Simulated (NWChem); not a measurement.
|  | SMILES | formula | geometry optimised at |
|---|---|---|---|
| A | OB(S)S | BH3S2O | PBE0/def2-SVP |
| B | O[B](O)[GeH3] | BGeH5O2 | PBE0/def2-SVP |
| C | O[Si]Br | SiHOBr, singlet | PBE-D3(BJ)/def2-SVP |
| D | o1ccc2c1c(ccc2)F | C8H5FO | PBE0/def2-SVP |

Question: Rank by dipole moment, lowest first, as NWChem gives it at Hartree-Fock/3-21G. Flexible species stand in one conformer each, which need not be the lowest.

Answer: B (2.24 D), D (2.90 D), A (3.37 D), C (4.05 D)
